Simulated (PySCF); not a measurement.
Computed with PySCF with PBE0-D3(BJ)/def2-TZVP. Gas-phase values, no solvent. Excitations are Tamm–Dancoff values on a coarser integration grid. The basis has no diffuse functions, so Rydberg states are missing or too high.

Reference species (SMILES): `[SiH3]C1CC1` (neutral, multiplicity 1).

| Property | Value |
|---|---|
| brightest of the four lowest singlets (TDA) | 8.00 eV |
| T1 excitation (TDA) | 7.57 eV |
| dipole moment | 0.99 D |

Changed species: `C(=[SiH]\C)/C`.

Question: Give the shifts of the brightest of the four lowest singlets (TDA), T1 excitation (TDA) and dipole moment.

Answer: the brightest of the four lowest singlets (TDA) falls by 2.61 eV, to 5.39 eV; the T1 excitation (TDA) falls by 4.95 eV, to 2.62 eV; the dipole moment rises by 0.23 D, to 1.22 D.
